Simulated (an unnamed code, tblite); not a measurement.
Spin states of NiCl2(CO)2 (NiC2Cl2O2), formally d⁸, each relaxed with B3LYP-D4/def2-SVP in the unnamed code. Electronic energies in the gas phase.

The xTB rows come from tblite.

Singlet geometry (D2h within 0.1 Å):

```xyz
7

Ni   -0.006   -0.002    0.006
Cl    1.481   -0.538    1.499
Cl   -1.502    0.533   -1.479
C     0.083    1.752    0.547
O     0.142    2.831    0.875
C    -0.079   -1.751   -0.551
O    -0.120   -2.825   -0.898
```

Triplet geometry (C2 within 0.1 Å):

Cartesian coordinates in Å:
```
Ni -0.4982 0.3676 -0.1052
Cl -1.4930 0.7904 1.7961
Cl -0.6636 0.8061 -2.2406
C 1.3845 0.9256 0.0599
O 2.4110 1.3908 0.0674
C -0.4880 -1.5897 0.1234
O -0.6526 -2.6908 0.2991
```

Run but left out: HF/STO-3G, B2PLYP/def2-TZVP (singlet: restricted singlet, unstable in another Hartree–Fock run and untested here); HF/def2-SVP, HF/def2-TZVP, PBE-QIDH/def2-TZVP, MP2/def2-SVP, MP2/def2-TZVP, CCSD/def2-SVP, CCSD(T)/def2-SVP (singlet: restricted singlet, unstable towards broken spin symmetry).

Only these spin states were relaxed.

(1) Estimate which spin state lies lowest at each of these levels, and by how much: GFN1-xTB; GFN2-xTB; PBE-D4/def2-TZVP; r2SCAN-D4/def2-TZVP; PBE0-D4/def2-TZVP; ωB97X-V/def2-TZVP; ωB97M-V/def2-TZVP.

Results:

(1) 
```csv
level,triplet − singlet (kJ/mol),lowest of these
GFN1-xTB,160.4,singlet
GFN2-xTB,151.9,singlet
PBE-D4/def2-TZVP,78.3,singlet
r2SCAN-D4/def2-TZVP,42.1,singlet
PBE0-D4/def2-TZVP,26.2,singlet
ωB97X-V/def2-TZVP,28.8,singlet
ωB97M-V/def2-TZVP,21.7,singlet
```

Change of the triplet − singlet gap on mixing in exact exchange, in kJ/mol: PBE to PBE0 (25 % exact exchange) -52.1. The xTB methods have no term that favours high spin, so they put low spin too low.

Time and hardware: inputs of 7 atoms, on Arm Neoverse V1; wB97M-V/def2-TZVP single point in the unnamed code (2 runs), 14 to 77 s each on 4 threads. The times give a sense of scale. The hosts were shared, and the unnamed code was a development build.
